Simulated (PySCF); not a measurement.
aniline (C$_{6}$H$_{7}$N), singlet, at a GFN2-xTB geometry. Base run: HF/STO-3G (PySCF).

The PySCF input:
```python
from pyscf import gto, scf

mol = gto.M(
    atom='''
N     2.26898850   -0.34589154    0.26581677
C     0.91756321   -0.12718200    0.07978234
C     0.32384857    1.05784892    0.51488921
C    -1.03918263    1.24264988    0.39414758
C    -1.83576132    0.25579586   -0.16255361
C    -1.25309513   -0.92291663   -0.59783701
C     0.10910245   -1.11615687   -0.48096117
H     2.68780582   -1.05943881   -0.30846466
H     2.83930297    0.47425910    0.39407885
H     0.94292242    1.83040004    0.94949780
H    -1.48309267    2.16698132    0.73495964
H    -2.90066566    0.40457570   -0.25771264
H    -1.86492136   -1.69850304   -1.03570909
H     0.56087799   -2.03726852   -0.82217146
''',
    basis='sto-3g',
    verbose=4,
)

mf = scf.RHF(mol)
mf.kernel()
mo_i, mo_e, stable_i, stable_e = mf.stability(internal=True, external=True, return_status=True, nroots=6, tol=1e-6)
print('internally stable:', stable_i, ' externally stable:', stable_e)
if not stable_e:
    umf = mf.to_uhf() if not hasattr(mf, 'xc') else mf.to_uks()
    umf.scf_summary = {}
    umf.kernel(umf.make_rdm1(mo_e, umf.mo_occ))
```

The bond that is stretched is that between atoms 8 and 1. A test that says stable can miss a lower solution.

The base run was repeated with changes; each row names its change, and settings that it needs were set with it.

```
change       ΔE vs base (eV)  <S^2>  E after following the instability (Eh)  <S^2> there  HOMO-LUMO gap (eV)   stability test says
-----------  ---------------  -----  --------------------------------------  -----------  ------------------  --------------------
base                    0.00  0.000                              -282.22304         0.83               13.66  external instability
bond × 1.25             1.14  0.000                              -282.18108         0.83               13.57  external instability
bond × 1.5              3.35  0.000                              -282.10589         1.19               13.07  external instability
bond × 1.8              5.98  0.000                              -282.05246         0.90               10.35  external instability
bond × 2.2              8.60  0.000                              -282.05089         1.13                7.58  external instability
bond × 3.0             10.75  0.000                              -282.09378         1.90                4.41  external instability
```

Where a bond breaks into two radicals, a solution with restricted orbitals usually stops being the lowest and lies too high; an unrestricted one lies lower at the price of spin contamination, which <S^2> shows.
